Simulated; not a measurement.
Results of a calculation; reference values are marked as such.
Ionisation ladder of curium, from Cm22+ to Cm43+. Each ion is in the ground configuration listed by NIST, and IE = E(next ion) - E(this ion). Code: a radial shooting solver on a logarithmic mesh with Libxc functionals. Model: Dirac Kohn-Sham, PBE, spin-unpolarised, spherical densities, point nucleus; open shells are shared between the two j in proportion to 2j + 1.

species           configuration  IE, Delta-SCF (eV)  <r> HOMO (bohr)
Cm22+             [Xe] 4f14 5d6              587.43            0.733
Cm23+             [Xe] 4f14 5d5              618.74            0.726
Cm24+             [Xe] 4f14 5d4              650.42            0.719
Cm25+             [Xe] 4f14 5d3              682.47            0.712
Cm26+             [Xe] 4f14 5d2                   ?            0.706
Cm27+             [Xe] 4f14 5d1                   ?            0.700
Cm28+                 [Xe] 4f14              935.84            0.650
Cm29+    [Kr] 4d10 4f14 5s2 5p5                   ?            0.645
Cm30+    [Kr] 4d10 4f14 5s2 5p4              1008.5            0.641
Cm31+    [Kr] 4d10 4f14 5s2 5p3              1045.2            0.637
Cm32+    [Kr] 4d10 4f14 5s2 5p2              1082.1            0.632
Cm33+    [Kr] 4d10 4f14 5s2 5p1                   ?            0.628
Cm34+        [Kr] 4d10 4f14 5s2              1300.8            0.563
Cm35+        [Kr] 4d10 4f14 5s1              1341.5            0.560
Cm36+            [Kr] 4d10 4f14              1592.1            0.315
Cm37+            [Kr] 4d10 4f13              1661.7            0.312
Cm38+            [Kr] 4d10 4f12              1732.5            0.309
Cm39+            [Kr] 4d10 4f11              1804.2            0.306
Cm40+            [Kr] 4d10 4f10              1877.1            0.303
Cm41+             [Kr] 4d10 4f9              1951.0            0.300
Cm42+             [Kr] 4d10 4f8              2026.0            0.297
Cm43+             [Kr] 4d10 4f7              2101.9            0.294

Estimate the withheld Delta-SCF values.

Answer. Cm26+: 714.86 eV (NIST 723); Cm27+: 747.59 eV (NIST 755); Cm29+: 972.04 eV (NIST 950); Cm33+: 1119.3 eV (NIST 1180).

Beside tabulated values, note that spin-unpolarised runs miss the spin-polarisation part of the exchange energy of open shells.

Time and hardware: 23 timed runs behind this took 0.1 to 0.15 s of wall time each (median 0.12 s), on one thread (processor not recorded).
